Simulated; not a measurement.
Two structures, one formula

The two ends of one reaction step of CH₆FNOSi, singlet (PBE0-D4/def2-TZVP).

A:

```tsv
atom	x (Å)	y (Å)	z (Å)
H1	-0.7492	-1.0492	-1.5408
O2	-0.3733	-1.2395	-0.6502
C3	-0.0387	-0.0938	-0.0719
Si4	0.7082	-0.3099	1.6678
N5	-0.2257	1.0140	-0.6793
H6	-0.8488	0.7389	-2.0596
F7	-1.2058	0.1638	-2.7826
H8	1.9413	-1.1240	1.5622
H9	-0.2864	-0.9799	2.5374
H10	1.0162	1.0520	2.1694
H11	0.0625	1.8276	-0.1524
```

B:

H1  (-0.960, -0.904, -2.049)
O2  (-0.365, -1.218, -0.642)
C3  (-0.046, -0.167, -0.078)
Si4  (0.715, -0.291, 1.679)
N5  (-0.212, 1.033, -0.647)
H6  (-0.615, 1.086, -1.577)
F7  (-1.270, -0.431, -2.832)
H8  (1.949, -1.101, 1.573)
H9  (-0.284, -0.952, 2.550)
H10  (1.031, 1.069, 2.193)
H11  (0.056, 1.874, -0.169)
(Å)

Program: an electronic-structure code. Basis: def2-TZVPP. Cores are frozen in the correlated methods. B3LYP uses VWN-RPA correlation.

Which structure is lower at CCSD(T), and by how much? (An estimate is asked for; the value comes from the calculation.)

By the calculation: B, by 8.60 kcal/mol (electronic energy, against the other). By their contacts, A is a complex of CH₅NOSi ([NH][C]([OH])[SiH3]) + HF and B is a complex of CH₅NOSi ([NH2][C]([O])[SiH3]) + HF.

All methods give the same order:

| method | E(B) − E(A) (kcal/mol) |
| --- | --- |
| SPW92 | -7.49 |
| PBE-D4 | -9.24 |
| BLYP-D4 | -9.78 |
| r2SCAN-D4 | -9.60 |
| B97M-V | -10.10 |
| PBE0-D4 | -9.52 |
| B3LYP-D4 | -9.96 |
| r2SCAN0-D4 | -9.70 |
| BHLYP-D4 | -10.37 |
| CAM-B3LYP-D4 | -9.73 |
| wB97X-V | -9.78 |
| wB97M-V | -9.24 |
| B2PLYP | -9.88 |
| PBE-QIDH | -9.54 |
| RPA on PBE | -8.66 |
| HF | -12.06 |
| MP2 | -8.99 |
| CCSD | -8.98 |
| CCSD(T) | -8.60 |

T1 diagnostic: at most 0.015.

Labels in which every atom is bracketed show which atoms are joined, not bond orders.

For scale, one of the runs: CCSD(T)/def2-TZVPP, 250 basis functions, launched by `dft run in.yaml --threads 8 --pin off --events-out ev --progress --plain --max-ram 19148MiB`. Time: 100 s of wall clock on 8 CPU threads of an Arm Neoverse V1; the host was shared. Peak host memory: 5.6 GiB.
